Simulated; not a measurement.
Values are calculated unless marked as measured or tabulated.
Species: Ca6+. Configuration: [He] 2s2 2p5 3s2 3p2 4s1 (not the ground configuration).

Code: a radial shooting solver on a logarithmic mesh with Libxc functionals. Model: Dirac Kohn-Sham, PBE, spin-unpolarised, spherical densities, point nucleus; open shells are shared between the two j in proportion to 2j + 1.

Energy parts (eV):
total: -17777.638
kinetic: 17927.707
electron-nucleus: -40432.863
Hartree: 5573.302
exchange-correlation: -845.785

Orbitals (lengths in bohr, moments of r in powers of bohr; r(90%) holds 90 % of the orbital's charge):
| orbital | occ. | eigenvalue (eV) | r(90%) | <r^4> | small-component weight |
|---|---|---|---|---|---|
| 1s1/2 | 2 | -4127.549 | 0.137 | 0.0001617 | 5.11e-03 |
| 2s1/2 | 2 | -563.8268 | 0.552 | 0.03919 | 9.00e-04 |
| 2p1/2 | 1.66667 | -491.1481 | 0.518 | 0.03070 | 8.79e-04 |
| 2p3/2 | 3.33333 | -487.2097 | 0.521 | 0.03148 | 8.71e-04 |
| 3s1/2 | 2 | -151.0532 | 1.46 | 1.933 | 2.35e-04 |
| 3p1/2 | 0.666667 | -130.3574 | 1.52 | 2.225 | 2.17e-04 |
| 3p3/2 | 1.33333 | -129.7256 | 1.52 | 2.262 | 2.15e-04 |
| 4s1/2 | 1 | -63.1157 | 3.03 | 36.83 | 8.59e-05 |

The highest occupied level is 4s1/2 at -63.116 eV. The density falls to 0.001 e/bohr^3 at r = 3.28 bohr.

The calculation behind this took 0.08 s of wall time on one thread (processor not recorded).
